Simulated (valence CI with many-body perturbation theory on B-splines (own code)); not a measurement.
**Missing levels of Md78+**

Level of theory: valence CI with perturbative core correlation (CI+MBPT): five valence electrons over a frozen Dirac-Fock core [Ar], a basis of 7 s, 7 p, 8 d, 6 f, 4 g, 1 h functions for each j, with the one-electron correlation potential Σ1 (screened to all orders), the two-electron term Σ2, the three-electron term Σ3, Breit, model QED; selected single and double excitations, second order for the rest, scaled by the run's own slope (own B-spline code, finite nucleus).

The last digits are not significant, and no measured levels were compared; by estimate large intervals hold to a few tenths of a per cent, small ones and those within an open d or f shell to about a per cent. Excitations out of the core, of the other parity, are not computed and may begin above about 383 eV (a cautious bound); beyond it only levels of the ground parity were kept, without lifetimes. Only levels of the ground parity were solved; by the run's estimate the other parity begins above the list, which can be wrong where configurations are misplaced.

| Level | E (× 10³ cm⁻¹) |
| --- | --- |
| (3d3/2^4 3d5/2) J=5/2 | 0.00 |
| (3d3/2^3 3d5/2^2) J=5/2 [a] | ? |
| (3d3/2^3 3d5/2^2) J=11/2 | 2450.5 |
| (3d3/2^3 3d5/2^2) J=7/2 [a] | 2455.6 |
| (3d3/2^3 3d5/2^2) J=3/2 [a] | ? |
| (3d3/2^3 3d5/2^2) J=9/2 | ? |
| (3d3/2^3 3d5/2^2) J=5/2 [b] | 2597.1 |
| (3d3/2^3 3d5/2^2) J=7/2 [b] | 2643.3 |
| (3d3/2^3 3d5/2^2) J=1/2 | 2676.5 |
| (3d3/2^3 3d5/2^2) J=3/2 [b] | ? |
| (3d3/2^2 3d5/2^3) J=5/2 [a] | ? |
| (3d3/2^2 3d5/2^3) J=11/2 | ? |
| (3d3/2^2 3d5/2^3) J=7/2 [a] | 4884.1 |
| (3d3/2^2 3d5/2^3) J=9/2 [a] | 4899.3 |
| (3d3/2^2 3d5/2^3) J=13/2 | 4910.6 |
| (3d3/2^2 3d5/2^3) J=1/2 [a] | 4990.2 |
| (3d3/2^2 3d5/2^3) J=3/2 [a] | 5000.1 |
| (3d3/2^2 3d5/2^3) J=5/2 [b] | 5000.6 |
| (3d3/2^2 3d5/2^3) J=9/2 [b] | 5055.1 |
| (3d3/2^2 3d5/2^3) J=7/2 [b] | 5081.4 |

Levels are named by their leading jj configuration (3d3/2^4 stands for four electrons in 3d with j = 3/2), which in mixed levels can hold well under half, so a name can repeat and another be missing. Letters in brackets count levels of one name in rising energy.

(1) The levels stand in rising order. What does the calculation give for the missing energies?

## Answers

(1) (3d3/2^3 3d5/2^2) J=5/2 [a] 2335.7; (3d3/2^3 3d5/2^2) J=3/2 [a] 2493.7; (3d3/2^3 3d5/2^2) J=9/2 2537.3; (3d3/2^3 3d5/2^2) J=3/2 [b] 2897.3; (3d3/2^2 3d5/2^3) J=5/2 [a] 4781.6; (3d3/2^2 3d5/2^3) J=11/2 4867.5.

Timing: the run behind this took 39 s of wall time on one thread of Intel Xeon at 2.3 GHz. The host was shared with other jobs.
